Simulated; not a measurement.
Fractional charge and spin in the 6d shell of bohrium: the spin-up occupation runs from 1 to 2 and the spin-down occupation from 1 to 2; the fullest corner is Bh+, [Rn] 5f14 7s2 6d(up 2, down 2). Calculated with a radial shooting solver on a logarithmic mesh with Libxc functionals: scalar-relativistic Kohn-Sham, PBE, spin-polarised, spherical densities, finite nucleus; Fermi nuclear charge, rms radius of each element as measured or else 0.836 A^(1/3) + 0.57 fm. Energy (eV) minus the two flat planes that join the four corners (they meet along the diagonal where the two added fractions sum to one electron); zero is where a piecewise linear energy would lie.

| down \ up | 1 | 1.25 | 1.5 | 1.75 | 2 |
|---|---|---|---|---|---|
| 1 | 0.000 | -0.996 | -1.320 | -0.984 | 0.000 |
| 1.25 | -0.996 | -1.277 | -0.900 | 0.123 | -0.902 |
| 1.5 | -1.320 | -0.900 | 0.164 | -0.822 | -1.192 |
| 1.75 | -0.984 | 0.123 | -0.822 | -1.153 | -0.886 |
| 2 | 0.000 | -0.902 | -1.192 | -0.886 | 0.000 |

Corners above the fullest one (they belong to Bh2+ and the next ion): (up 2, down 1) 17.680 eV, (up 1, down 2) 17.680 eV, (up 1, down 1) 46.079 eV. With half an added electron in each spin the energy lies 0.164 eV from the planes, and with half an added electron in spin up alone -1.320 eV. The planes are only a guide here: the flat-plane condition holds for ground states with one frontier orbital, while this shell is degenerate and averaged over m.

Run times: 15 timed runs behind this took 0.27 to 0.31 s of wall time each (median 0.29 s), on one thread (processor not recorded).
